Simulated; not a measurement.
Input (CCSD(T)/def2-SVP):

Input:
```yaml
crystal:
  periodic: [false, false, false]
  atoms:
    - {symbol: Zr, position_ang: [-0.18544821, 0.12855980, -0.19408017]}
    - {symbol: O, position_ang: [1.56263140, -0.09477859, -0.41481558]}
    - {symbol: O, position_ang: [-0.63539036, -0.54802043, 1.38521642]}
basis:
  gaussian:
    orbitals: def2-SVP
magnetization: {spin_polarized: false}
correlation: {method: ccsd_t, electrons: outside_noble_gas}
```

Output:

```
Functional definition: HF
integrals: 0.03 GiB planned
582 factors; integrals over basis functions are off by at most 6.3e-4 eV
mean field: 0.12 GiB planned
mean field evaluation 1: about -5322.7561 eV, gradient 8.0e1 eV
mean field evaluation 2: about -5322.7646 eV, gradient 8.0e1 eV
mean field evaluation 4: about -5336.6605 eV, gradient 5.4e0 eV
mean field evaluation 8: about -5336.7858 eV, gradient 5.6e-1 eV
mean field evaluation 16: about -5296.9230 eV, gradient 1.4e2 eV
mean field evaluation 32: about -5336.7910 eV, gradient 6.8e-6 eV
mean field evaluation 64: about -5326.4503 eV, gradient 1.1e-3 eV
mean field evaluation 96: about -5325.2209 eV, gradient 5.8e-1 eV
mean field evaluation 128: about -5325.6418 eV, gradient 3.7e-2 eV
mean field evaluation 160: about -5323.8741 eV, gradient 1.2e-1 eV
mean field evaluation 192: about -5322.3876 eV, gradient 1.9e1 eV
mean field -5336.79096270 eV, -196.1234504725 hartree, gradient 6.8e-6 eV, S^2 0.000000; 0 other end points of the search recorded, 0 dependent functions left out
6 core orbitals not correlated
reference -5336.79096270 eV, -196.1234504725 hartree; 8, 8 occupied and 45, 45 virtual orbitals, 582 factors
second order -14.32958556 eV of doubles, -0.00000000 eV of singles
coupled cluster: 0.10 GiB planned
cycle   1  -12.16984548 eV  change     2.2e0 eV  update   2.6e-1
cycle   2  -13.20307186 eV  change    -1.0e0 eV  update   1.6e-1
cycle   3  -13.34402741 eV  change   -1.4e-1 eV  update   4.1e-2
cycle   4  -13.33925516 eV  change    4.8e-3 eV  update   1.8e-2
cycle   5  -13.33129255 eV  change    8.0e-3 eV  update   7.0e-3
cycle   6  -13.33846197 eV  change   -7.2e-3 eV  update   3.9e-3
cycle   7  -13.33799160 eV  change    4.7e-4 eV  update   1.5e-3
cycle   8  -13.33585156 eV  change    2.1e-3 eV  update   1.2e-3
cycle   9  -13.33622705 eV  change   -3.8e-4 eV  update   5.7e-4
cycle  10  -13.33669650 eV  change   -4.7e-4 eV  update   3.3e-4
cycle  11  -13.33650291 eV  change    1.9e-4 eV  update   1.8e-4
cycle  12  -13.33645537 eV  change    4.8e-5 eV  update   7.4e-5
cycle  13  -13.33656172 eV  change   -1.1e-4 eV  update   2.2e-5
cycle  14  -13.33653435 eV  change    2.7e-5 eV  update   1.4e-5
cycle  15  -13.33652305 eV  change    1.1e-5 eV  update   6.7e-6
perturbative correction -0.75386890 eV, -0.0277041709 hartree
Total energy: -5350.88135465 eV, -196.6412628258 hartree
```
